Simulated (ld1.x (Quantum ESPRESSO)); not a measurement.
## Cutoff test, cobalt, TM

```
Element                 : cobalt (Co)
Generator               : ld1.x (Quantum ESPRESSO) 7.5
Type                    : norm-conserving Troullier–Martins (Kleinman–Bylander form)
Functional              : PBE
Relativity              : scalar-relativistic
Frozen core             : [Ne]
Valence charge          : 17
Reference configuration : 3s2 3p6 3d7 4s1 4p1
Partial waves           : 3s (bound): rc 1.20 bohr; 3p (bound): rc 0.95 bohr; 3d (bound): rc 1.25 bohr
Local potential         : the d channel
Core correction         : none
```

Occupied shells without a wave of their own: 4p, 4s. They enter only through the test configuration that unscreens the potential.

The pseudo-atom Hamiltonian at the reference potential is diagonalised in spherical Bessel functions j_l(qr) that vanish at 20 bohr, with q² up to the cutoff. All-electron valence levels (Ry): 3s -7.6633, 4s -0.4867, 3p -4.9613, 4p -0.1557, 3d -0.7359.

Problem. How do the lowest levels (Ry) of each channel move with the cutoff, and are there ghosts?

Solution.

```tsv
cutoff (Ry)	s #1	s #2	s #3	p #1	p #2	p #3	d #1	f #1	Σ f·Δε (mRy)
8	-6.6952	-0.3793	-0.0170	-1.5604	-0.0482	0.0549	0.0318	0.0927	27971.4
15	-7.5034	-0.4673	-0.0262	-2.9839	-0.0907	0.0363	0.0309	0.0927	17677.4
21	-7.6098	-0.4895	-0.0285	-3.7327	-0.1128	0.0300	0.0300	0.0927	12921.3
35	-7.6199	-0.4949	-0.0291	-4.7179	-0.1425	0.0236	0.0263	0.0927	6928.7
50	-7.6499	-0.4976	-0.0295	-4.9236	-0.1492	0.0223	-0.0496	0.0927	5093.7
60	-7.6581	-0.5011	-0.0300	-4.9511	-0.1504	0.0221	-0.2159	0.0927	3743.6
90	-7.6611	-0.5208	-0.0324	-4.9584	-0.1512	0.0220	-0.6318	0.0927	761.6
120	-7.6627	-0.5305	-0.0337	-4.9604	-0.1512	0.0220	-0.7254	0.0927	82.2
180	-7.6633	-0.5315	-0.0339	-4.9613	-0.1512	0.0220	-0.7357	0.0927	2.1
230	-7.6633	-0.5316	-0.0339	-4.9614	-0.1512	0.0220	-0.7358	0.0927	1.2
350	-7.6633	-0.5316	-0.0339	-4.9614	-0.1512	0.0220	-0.7359	0.0927	0.1
400	-7.6633	-0.5316	-0.0339	-4.9614	-0.1512	0.0220	-0.7359	0.0927	0.0
```

Result: no extra level below or beside the all-electron valence levels (s, p, d, f tested); 10 mRy is reached at 160 Ry and 1 mRy at 260 Ry.

The potential misses its own reference levels by up to 0.6 eV. Its largest configuration-test error is +1007 meV.

Timing: the calculation behind this took 1.7 s of wall time on one thread (processor not recorded).
